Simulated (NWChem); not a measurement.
```csv
,SMILES,formula,geometry optimised at
A,C[Si](F)(F)Cl,CH3ClF2Si,PBE-D3(BJ)/def2-SVP
B,[NH2][Ti](=[O])[F],TiNH2OF,PBE-D3(BJ)/def2-SVP
C,[Cl][Sn]([NH2])([Cl])[NH2],SnN2H4Cl2,PBE-D3(BJ)/def2-SVP
D,[OH][BiH][OH],BiH3O2,PBE-D3(BJ)/def2-SVP
```

Problem. Rank by dipole moment, lowest first, as NWChem gives it at Hartree-Fock/def2-SVP; def2 core potentials past Kr. Flexible species stand in one conformer each, which need not be the lowest.

Solution. C (1.28 D), A (2.69 D), D (3.03 D), B (3.99 D)
